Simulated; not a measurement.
A nucleus of charge 90.8 with 88 electrons, 88 electrons, occupied as [Rn] 5f1 6d1.

Calculated with a radial shooting solver on a logarithmic mesh with Libxc functionals: Dirac Kohn-Sham, PBE, spin-unpolarised, spherical densities, finite nucleus; open shells fill j = l - 1/2 first; Fermi nuclear charge, rms radius 5.7848 fm.

Energy parts (Ry):
| part | energy |
|---|---|
| total | -54261.6779 |
| kinetic | 65905.0824 |
| electron-nucleus | -139380.1970 |
| Hartree | 20145.9703 |
| exchange-correlation | -932.5336 |

Orbitals (lengths in bohr, moments of r in powers of bohr):
| orbital | occ. | eigenvalue (Ry) | <r^2> |
|---|---|---|---|
| 1s1/2 | 2 | -8235.612 | 0.0002720 |
| 2s1/2 | 2 | -1531.963 | 0.004014 |
| 2p1/2 | 2 | -1478.085 | 0.002771 |
| 2p3/2 | 4 | -1214.545 | 0.003937 |
| 3s1/2 | 2 | -386.2260 | 0.02596 |
| 3p1/2 | 2 | -361.4158 | 0.02333 |
| 3p3/2 | 4 | -300.9134 | 0.02947 |
| 3d3/2 | 4 | -260.8923 | 0.02216 |
| 3d5/2 | 6 | -248.5283 | 0.02380 |
| 4s1/2 | 2 | -98.80075 | 0.1208 |
| 4p1/2 | 2 | -87.60601 | 0.1207 |
| 4p3/2 | 4 | -71.94090 | 0.1486 |
| 4d3/2 | 4 | -53.91009 | 0.1487 |
| 4d5/2 | 6 | -51.01771 | 0.1576 |
| 4f5/2 | 6 | -27.35267 | 0.1532 |
| 4f7/2 | 8 | -26.60866 | 0.1577 |
| 5s1/2 | 2 | -23.04938 | 0.5259 |
| 5p1/2 | 2 | -18.74443 | 0.5736 |
| 5p3/2 | 4 | -15.10749 | 0.7066 |
| 5d3/2 | 4 | -8.77525 | 0.9072 |
| 5d5/2 | 6 | -8.23689 | 0.9652 |
| 5f5/2 | 1 | -1.81741 | 2.528 |
| 5f7/2 | 0 | -1.76038 | 2.645 |
| 6s1/2 | 2 | -4.94410 | 2.520 |
| 6p1/2 | 2 | -3.68739 | 3.118 |
| 6p3/2 | 4 | -3.05900 | 3.934 |
| 6d3/2 | 1 | -1.58831 | 7.310 |
| 6d5/2 | 0 | -1.52996 | 7.794 |

The highest occupied level is 6d3/2 at -21.610 eV. The configuration is held as typed, so some empty levels lie below it. Summed over all electrons, <r^2> = 56.57 bohr^2, which gives a Langevin (diamagnetic) susceptibility term of -44.8 x 10^-6 cm^3/mol. The electron density at the nucleus is 5.581e+06 e/bohr^3.

The calculation behind this took 0.22 s on one thread (processor not recorded).
